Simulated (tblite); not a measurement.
A geometry optimisation, step by step.

Compound: C5H8B2F2.
Numbering: `[BH2:1][C@:2]12[CH2:3][C@:4]([B:5]([F:6])[F:7])([CH2:8]1)[CH2:9]2` (hydrogens: H10, H11 on B1; H12, H13 on C3; H14, H15 on C8; H16, H17 on C9)

Computed with GFN2-xTB (tblite), gas phase: L-BFGS steps from a force-field or distance-geometry start until the largest atomic force falls under 0.01 eV/Å. 12 of its 41 geometries are shown.

Step 0: E = -726.6161 eV, largest atomic force 4.387 eV/Å
```
atom  x, y, z in Å  |  force x, y, z in eV/Å
B1     -2.439    0.416    0.244   -0.329   0.117  -0.056
C2     -0.885    0.153    0.253   -3.772   0.196   0.657
C3      0.193    1.186    0.641   -0.357   0.273  -0.239
C4      0.848   -0.139    0.270    4.153  -1.245   0.669
B5      2.416   -0.412    0.297    2.168  -0.266  -0.181
F6      2.970   -1.431    1.145   -0.849   2.556  -2.196
F7      3.286    0.373   -0.564   -1.680  -2.164   2.274
C8     -0.047   -0.277   -0.952   -0.165   0.066  -0.573
C9     -0.174   -0.908    1.132   -0.035   0.517  -0.226
H10    -2.898    1.253   -0.456    0.179  -0.242   0.194
H11    -3.168   -0.217    0.935    0.311   0.218  -0.243
H12     0.220    1.483    1.714    0.058  -0.104  -0.966
H13     0.328    2.025   -0.079   -0.013  -0.548   0.753
H14    -0.222   -1.321   -1.330    0.224   1.162   0.212
H15     0.083    0.496   -1.751   -0.090  -0.908   0.573
H16    -0.362   -1.970    0.865    0.206   0.790   0.391
H17    -0.154   -0.697    2.232   -0.010  -0.419  -1.044
```

Step 4: E = -727.6396 eV, largest atomic force 0.347 eV/Å
```
atom  x, y, z in Å  |  force x, y, z in eV/Å
B1     -2.474    0.423    0.243    0.010   0.014  -0.009
C2     -0.952    0.151    0.271   -0.200   0.030   0.011
C3      0.180    1.153    0.623   -0.085   0.182   0.017
C4      0.918   -0.163    0.285   -0.059   0.009   0.023
B5      2.440   -0.413    0.290    0.197  -0.055   0.018
F6      2.981   -1.339    1.061    0.268   0.142  -0.168
F7      3.262    0.282   -0.475    0.194  -0.189   0.147
C8     -0.045   -0.265   -0.918   -0.133  -0.004  -0.203
C9     -0.167   -0.880    1.108   -0.116  -0.015   0.065
H10    -2.897    1.252   -0.456   -0.077   0.065  -0.051
H11    -3.167   -0.211    0.930   -0.166  -0.011   0.033
H12     0.222    1.477    1.661    0.013  -0.031   0.002
H13     0.327    1.999   -0.045    0.014  -0.070  -0.043
H14    -0.212   -1.264   -1.321    0.016   0.023   0.047
H15     0.080    0.455   -1.726    0.033   0.009   0.079
H16    -0.349   -1.926    0.885    0.043  -0.106  -0.052
H17    -0.153   -0.718    2.181    0.049   0.009   0.085
```

Step 7: E = -727.6620 eV, largest atomic force 0.154 eV/Å
```
atom  x, y, z in Å  |  force x, y, z in eV/Å
B1     -2.485    0.426    0.243   -0.152   0.022   0.005
C2     -0.965    0.152    0.272    0.022  -0.016   0.021
C3      0.170    1.157    0.622   -0.003  -0.076   0.002
C4      0.910   -0.161    0.286    0.080  -0.031   0.003
B5      2.445   -0.415    0.290    0.088   0.004  -0.009
F6      3.020   -1.328    1.045    0.078  -0.091   0.071
F7      3.292    0.261   -0.460    0.080   0.063  -0.071
C8     -0.056   -0.263   -0.920    0.020   0.001   0.098
C9     -0.177   -0.880    1.110    0.019  -0.012  -0.008
H10    -2.906    1.259   -0.461   -0.038  -0.023   0.025
H11    -3.186   -0.210    0.931   -0.066   0.076  -0.061
H12     0.223    1.475    1.659   -0.026   0.038   0.075
H13     0.329    1.993   -0.050   -0.020   0.048  -0.081
H14    -0.211   -1.260   -1.318   -0.052  -0.091  -0.031
H15     0.083    0.456   -1.720   -0.011   0.097  -0.050
H16    -0.343   -1.931    0.882   -0.004   0.000  -0.005
H17    -0.149   -0.720    2.185   -0.012  -0.008   0.019
```

Step 11: E = -727.6684 eV, largest atomic force 0.098 eV/Å
```
atom  x, y, z in Å  |  force x, y, z in eV/Å
B1     -2.497    0.428    0.243    0.097  -0.010  -0.005
C2     -0.968    0.150    0.275    0.023  -0.002  -0.006
C3      0.170    1.154    0.623    0.012   0.022   0.003
C4      0.917   -0.164    0.287    0.001   0.012  -0.001
B5      2.462   -0.417    0.290    0.002  -0.004   0.002
F6      3.041   -1.332    1.046   -0.008   0.035  -0.030
F7      3.309    0.262   -0.462   -0.027  -0.013   0.018
C8     -0.056   -0.264   -0.917    0.000  -0.006  -0.029
C9     -0.174   -0.882    1.111    0.013  -0.007   0.009
H10    -2.917    1.260   -0.461   -0.014   0.005  -0.003
H11    -3.207   -0.200    0.924   -0.056   0.026  -0.015
H12     0.219    1.479    1.661   -0.005   0.002  -0.039
H13     0.324    1.991   -0.057   -0.021  -0.042   0.028
H14    -0.218   -1.263   -1.318   -0.001   0.047   0.011
H15     0.080    0.463   -1.717   -0.020  -0.037   0.049
H16    -0.342   -1.931    0.881    0.001  -0.016   0.000
H17    -0.149   -0.723    2.187    0.003  -0.011   0.008
```

Step 15: E = -727.6694 eV, largest atomic force 0.032 eV/Å
```
atom  x, y, z in Å  |  force x, y, z in eV/Å
B1     -2.492    0.428    0.242   -0.031   0.007  -0.002
C2     -0.965    0.149    0.276   -0.011  -0.013   0.018
C3      0.171    1.153    0.623   -0.006  -0.011   0.002
C4      0.919   -0.164    0.288   -0.006  -0.010   0.008
B5      2.463   -0.416    0.290   -0.010   0.007  -0.004
F6      3.044   -1.330    1.043    0.003  -0.004   0.004
F7      3.309    0.262   -0.462   -0.005   0.016  -0.013
C8     -0.055   -0.264   -0.915   -0.001  -0.002   0.015
C9     -0.172   -0.883    1.112    0.001  -0.007   0.004
H10    -2.919    1.260   -0.460    0.031   0.003  -0.007
H11    -3.216   -0.193    0.919    0.003   0.016  -0.015
H12     0.218    1.481    1.659    0.006   0.005   0.013
H13     0.321    1.988   -0.057    0.000   0.008  -0.014
H14    -0.220   -1.261   -1.318    0.002  -0.018  -0.004
H15     0.077    0.462   -1.713    0.000   0.015  -0.010
H16    -0.341   -1.933    0.881    0.012   0.000   0.005
H17    -0.149   -0.725    2.188    0.011  -0.012   0.000
```

Step 18: E = -727.6699 eV, largest atomic force 0.061 eV/Å
```
atom  x, y, z in Å  |  force x, y, z in eV/Å
B1     -2.491    0.429    0.241    0.000   0.005  -0.003
C2     -0.966    0.146    0.280   -0.009   0.003  -0.005
C3      0.170    1.152    0.624   -0.002   0.002   0.005
C4      0.918   -0.165    0.290    0.004   0.006  -0.005
B5      2.462   -0.415    0.289    0.017  -0.002   0.000
F6      3.046   -1.328    1.042   -0.002   0.002  -0.001
F7      3.306    0.264   -0.464   -0.013   0.013  -0.009
C8     -0.056   -0.265   -0.914   -0.008  -0.006  -0.008
C9     -0.171   -0.886    1.114    0.003   0.008  -0.004
H10    -2.913    1.260   -0.461    0.023   0.040  -0.040
H11    -3.222   -0.185    0.913   -0.021  -0.025   0.026
H12     0.219    1.482    1.660    0.003  -0.006  -0.010
H13     0.319    1.986   -0.059   -0.007  -0.025   0.019
H14    -0.220   -1.262   -1.318    0.005   0.010   0.007
H15     0.075    0.464   -1.711   -0.006  -0.019   0.023
H16    -0.338   -1.936    0.882    0.007   0.007   0.011
H17    -0.146   -0.729    2.191    0.006  -0.014  -0.007
```

Step 22: E = -727.6710 eV, largest atomic force 0.024 eV/Å
```
atom  x, y, z in Å  |  force x, y, z in eV/Å
B1     -2.493    0.434    0.238    0.009   0.002  -0.003
C2     -0.968    0.139    0.287    0.007   0.005  -0.009
C3      0.167    1.148    0.627    0.002  -0.003   0.001
C4      0.916   -0.167    0.292    0.004   0.002  -0.004
B5      2.461   -0.411    0.287    0.004   0.003  -0.004
F6      3.050   -1.323    1.037    0.012   0.008  -0.008
F7      3.297    0.274   -0.470    0.003   0.001   0.000
C8     -0.060   -0.268   -0.909    0.002  -0.003   0.001
C9     -0.168   -0.892    1.119   -0.002  -0.001   0.001
H10    -2.890    1.271   -0.474    0.013   0.002  -0.002
H11    -3.239   -0.172    0.903    0.006   0.002  -0.003
H12     0.222    1.485    1.661   -0.012  -0.020   0.007
H13     0.312    1.978   -0.061   -0.007   0.004   0.011
H14    -0.219   -1.264   -1.317   -0.009  -0.003   0.012
H15     0.070    0.463   -1.703   -0.010  -0.009  -0.002
H16    -0.329   -1.942    0.885   -0.013  -0.006  -0.005
H17    -0.137   -0.741    2.195   -0.008   0.016   0.007
```

Step 25: E = -727.6712 eV, largest atomic force 0.033 eV/Å
```
atom  x, y, z in Å  |  force x, y, z in eV/Å
B1     -2.491    0.435    0.237   -0.010   0.002  -0.002
C2     -0.968    0.140    0.287   -0.009  -0.020   0.025
C3      0.167    1.147    0.628   -0.003  -0.007   0.003
C4      0.917   -0.167    0.292   -0.005  -0.018   0.014
B5      2.461   -0.410    0.286   -0.004   0.005  -0.004
F6      3.053   -1.321    1.035    0.012  -0.003   0.002
F7      3.297    0.275   -0.471    0.009   0.011  -0.010
C8     -0.060   -0.269   -0.908    0.001  -0.003   0.005
C9     -0.168   -0.892    1.119    0.000  -0.001   0.000
H10    -2.885    1.273   -0.477    0.005  -0.009   0.009
H11    -3.239   -0.171    0.902    0.019   0.019  -0.019
H12     0.220    1.481    1.662   -0.004  -0.006   0.016
H13     0.310    1.978   -0.058    0.004   0.021  -0.001
H14    -0.220   -1.265   -1.314   -0.006  -0.020   0.000
H15     0.067    0.461   -1.703    0.002   0.009  -0.024
H16    -0.330   -1.943    0.885   -0.003   0.021   0.009
H17    -0.137   -0.739    2.196   -0.007   0.001  -0.021
```

Step 29: E = -727.6716 eV, largest atomic force 0.017 eV/Å
```
atom  x, y, z in Å  |  force x, y, z in eV/Å
B1     -2.489    0.438    0.234    0.003   0.001  -0.003
C2     -0.968    0.135    0.291    0.001   0.007  -0.010
C3      0.166    1.144    0.631    0.000   0.001   0.004
C4      0.917   -0.170    0.293    0.000   0.005  -0.006
B5      2.462   -0.407    0.283    0.001   0.000  -0.001
F6      3.061   -1.316    1.030    0.004   0.004  -0.004
F7      3.293    0.282   -0.476   -0.007   0.003  -0.001
C8     -0.062   -0.272   -0.906   -0.003  -0.003  -0.004
C9     -0.167   -0.895    1.121   -0.002   0.002  -0.001
H10    -2.870    1.278   -0.483   -0.011   0.003   0.000
H11    -3.244   -0.161    0.894   -0.007   0.001   0.001
H12     0.216    1.475    1.666    0.004   0.002   0.001
H13     0.305    1.978   -0.054    0.008  -0.002   0.015
H14    -0.224   -1.270   -1.310    0.004  -0.001  -0.003
H15     0.061    0.458   -1.702    0.007  -0.013  -0.001
H16    -0.330   -1.945    0.888   -0.001  -0.006   0.009
H17    -0.136   -0.740    2.197   -0.001  -0.005   0.005
```

Step 33: E = -727.6718 eV, largest atomic force 0.014 eV/Å
```
atom  x, y, z in Å  |  force x, y, z in eV/Å
B1     -2.489    0.439    0.233   -0.009   0.003   0.001
C2     -0.968    0.135    0.290    0.000  -0.003   0.004
C3      0.165    1.143    0.632    0.008  -0.003  -0.004
C4      0.916   -0.170    0.293    0.001  -0.009   0.011
B5      2.463   -0.406    0.281   -0.005   0.002  -0.001
F6      3.065   -1.313    1.028    0.000   0.003  -0.002
F7      3.291    0.286   -0.478   -0.006   0.004  -0.003
C8     -0.062   -0.274   -0.906    0.012   0.001   0.005
C9     -0.167   -0.895    1.122   -0.002  -0.006   0.004
H10    -2.869    1.280   -0.485   -0.006   0.003  -0.002
H11    -3.245   -0.158    0.892   -0.003  -0.001   0.001
H12     0.216    1.472    1.669    0.001  -0.008  -0.001
H13     0.307    1.979   -0.049    0.005   0.005  -0.009
H14    -0.224   -1.272   -1.309    0.001   0.001   0.005
H15     0.062    0.454   -1.704    0.005   0.004  -0.003
H16    -0.331   -1.946    0.891   -0.001  -0.004  -0.008
H17    -0.137   -0.741    2.198    0.000   0.007   0.002
```

Step 36: E = -727.6718 eV, largest atomic force 0.011 eV/Å
```
atom  x, y, z in Å  |  force x, y, z in eV/Å
B1     -2.489    0.441    0.232    0.004   0.000   0.001
C2     -0.968    0.135    0.290   -0.003  -0.001   0.003
C3      0.166    1.143    0.633   -0.004  -0.001   0.000
C4      0.916   -0.172    0.294   -0.002   0.000   0.001
B5      2.462   -0.406    0.281    0.002  -0.001   0.002
F6      3.067   -1.311    1.026    0.005  -0.001   0.000
F7      3.289    0.288   -0.480   -0.006   0.004  -0.004
C8     -0.061   -0.275   -0.905   -0.005   0.000   0.001
C9     -0.168   -0.896    1.122   -0.002   0.003  -0.002
H10    -2.869    1.282   -0.486   -0.001  -0.003   0.003
H11    -3.247   -0.157    0.891    0.003   0.002  -0.002
H12     0.217    1.470    1.670    0.001  -0.004  -0.002
H13     0.308    1.979   -0.047    0.004  -0.009  -0.004
H14    -0.224   -1.273   -1.308    0.003  -0.001   0.004
H15     0.063    0.452   -1.705    0.007   0.003   0.008
H16    -0.331   -1.947    0.892   -0.002   0.008  -0.003
H17    -0.138   -0.741    2.199   -0.003   0.000  -0.005
```

Step 40: E = -727.6719 eV, largest atomic force 0.008 eV/Å
```
atom  x, y, z in Å  |  force x, y, z in eV/Å
B1     -2.490    0.442    0.231    0.000  -0.001   0.000
C2     -0.969    0.135    0.290    0.004   0.004  -0.005
C3      0.166    1.142    0.633    0.003   0.000   0.002
C4      0.916   -0.173    0.295    0.001   0.001  -0.001
B5      2.462   -0.405    0.280   -0.001  -0.001   0.000
F6      3.070   -1.310    1.024    0.005   0.003  -0.003
F7      3.285    0.291   -0.482   -0.002  -0.001   0.001
C8     -0.061   -0.276   -0.905    0.003  -0.002  -0.001
C9     -0.169   -0.896    1.123   -0.001   0.000   0.000
H10    -2.870    1.282   -0.486    0.004   0.000   0.000
H11    -3.248   -0.155    0.889    0.002  -0.003   0.003
H12     0.217    1.468    1.670   -0.001   0.008   0.002
H13     0.311    1.977   -0.047   -0.001  -0.002  -0.001
H14    -0.223   -1.274   -1.306   -0.002  -0.001  -0.004
H15     0.066    0.451   -1.703   -0.001   0.002   0.002
H16    -0.332   -1.947    0.891   -0.006  -0.003   0.001
H17    -0.139   -0.740    2.199   -0.005  -0.003   0.005
```

Task: Summarise the path.

Result: The energy falls by 1.0558 eV from step 0 to step 40; nine tenths of that is first reached at step 3. It falls at every step. The largest force goes from 4.387 to 0.008 eV/Å. Among the bonds B5–F7 changes most, from 1.454 to 1.320 Å; the atoms move by 0.081 Å rms after alignment.

What follows is the cost of the whole relaxation. Time: 0.36 s. Hardware: an Arm Neoverse N1 with one thread, on a shared host.
